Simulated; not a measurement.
A set of 12 reactions (ligand exchange), with CCSD(T)/CBS values in kJ/mol:

```
                                                                            reaction      ΔE
        `[O]=[Mo]([OH])([F])([F])[Cl]` + HCl → `[O]=[Mo]([OH])([F])([Cl])[Cl]` + H–F     5.5
             `[AlH2][SiH2][SiH]1C[SiH2]1` + H₂S → `S[SiH]1C[SiH2]1` + `[AlH2][SiH3]`   -17.0
                             `[OH][In]([Cl])[Br]` + HBr → `[OH][In]([Br])[Br]` + HCl   -21.4
              `F[SiH2]C[SiH2]F` + `C[NH][GeH3]` → `C[N]([GeH3])[SiH2]F` + `C[SiH2]F`   -76.2
          `C=NCS[SiH3]` + `[OH][In]([SH])[Br]` → `[SiH3][O][In]([SH])[Br]` + `C=NCS`   -43.7
                                 `CO[SiH](O)[GaH2]` + H–F → `CO[SiH](O)F` + `[GaH3]`  -158.1
                 `[CH3][Ge]([Cl])([Cl])[Cl]` + H–F → `[F][Ge]([Cl])([Cl])[Cl]` + CH₄   -41.6
                                    `[GeH][Br]` + `O[SiH3]` → `[SiH3][O][GeH]` + HBr    40.3
                                         `C[SiH](F)CCl` + PH₃ → `C[SiH](F)P` + `CCl`   -18.9
                                                    `N[Si]Br` + H₂S → `N[Si]S` + HBr    36.1
                                    `O=[C](O)[GaH2]` + `PP` → `P[PH][GaH2]` + `O=CO`   -63.1
`FC([SiH3])Cl` + `[OH][In]([SH])[O][SiH3]` → `[SiH3][O][In]([SH])[O][SiH3]` + `FCCl`  -122.8
```

Isolated molecules relaxed with PBE0-D4/def2-TZVP; ΔE leaves out vibrations. CBS: MP2 limit from def2 TZ/QZ plus the TZ coupled-cluster correction, frozen cores. This one scheme is used for every species. Functionals use def2-TZVPP. B3LYP here is the variant with VWN-RPA as its local correlation; programs differ in this. def2 core potentials past Kr. For Br, Ga, Ge, In, Mo outer-core shells are correlated without core-valence functions, which leaves a few kJ/mol of doubt a bond. Scalar relativity is left out up to krypton. One conformer a species, not always the lowest. Close contacts that the SMILES don't draw, and that count in the energies: H···Al 1.99 Å in `[AlH2][SiH2][SiH]1C[SiH2]1`.

(1) Give the mean, mean absolute and largest difference (level minus CCSD(T)/CBS, kJ/mol) for: PBE-D4, PBE0-D4, B3LYP-D4, ωB97X-V, ωB97M-V, B2PLYP, PBE, r2SCAN, PBE0, HF/def2-TZVPP, CCSD/def2-TZVPP, HF/def2-QZVPP, MP2/def2-QZVPP, CCSD/CBS(def2). (Best estimate.)

The largest T1 diagnostic in the set is 0.024, for `[O]=[Mo]([OH])([F])([Cl])[Cl]` (customary mark 0.02).

CCSD(T)/CBS is a level of theory with its own doubt, and the functionals carry their triple-zeta basis error, so these figures describe this set and don't rank the functionals.

Results:

(1) Computed: 
| level | mean | mean absolute | largest |
| --- | --- | --- | --- |
| PBE-D4 | 6.8 | 10.1 | 20.7 |
| PBE0-D4 | 4.0 | 6.9 | 13.5 |
| B3LYP-D4 | 0.9 | 4.3 | 12.5 |
| ωB97X-V | 1.0 | 5.8 | 22.3 |
| ωB97M-V | 1.7 | 5.5 | 16.7 |
| B2PLYP | -1.7 | 5.7 | -15.3 |
| PBE | 6.3 | 10.1 | 22.0 |
| r2SCAN | 0.7 | 6.7 | -17.6 |
| PBE0 | 3.5 | 6.5 | 11.9 |
| HF/def2-TZVPP | -8.1 | 19.1 | -44.0 |
| CCSD/def2-TZVPP | -1.2 | 5.5 | 12.3 |
| HF/def2-QZVPP | -9.1 | 19.8 | -44.3 |
| MP2/def2-QZVPP | -3.1 | 3.7 | -15.9 |
| CCSD/CBS(def2) | -0.7 | 2.9 | -7.0 |

Wall times of runs on species here (2 to 14 atoms): PBE-D4/def2-TZVPP single point (42 runs), 0.2 to 9 s each on 2 to 4 threads, plus one NVIDIA H100 GPU for 3 of the runs; B3LYP-D4/def2-TZVPP single point (42 runs), 0.25 to 12 s each on 2 to 4 threads, plus one NVIDIA H100 GPU for 3 of the runs; wB97X-V/def2-TZVPP single point (42 runs), 0.4 to 18 s each on 2 to 4 threads, plus one NVIDIA H100 GPU for 3 of the runs; CCSD(T)/def2-QZVPP single point (14 runs), 0.75 s to 8 min each on 2 to 4 threads, plus one NVIDIA H100 GPU for 2 of the runs; MP2/def2-QZVPP single point (28 runs), 4.3 to 35 s each on 2 to 4 threads, plus one NVIDIA H100 GPU for 4 of the runs; PBE0-D4/def2-TZVP vibrational analysis (37 runs), 1.2 s to 3.5 min each on 2 to 4 threads, plus one NVIDIA H100 GPU for 2 of the runs. They ran on various AMD EPYC, Arm Neoverse and Intel Xeon processors (where recorded). Some hosts and some GPUs were shared, so the times are rough. The program was a development build.
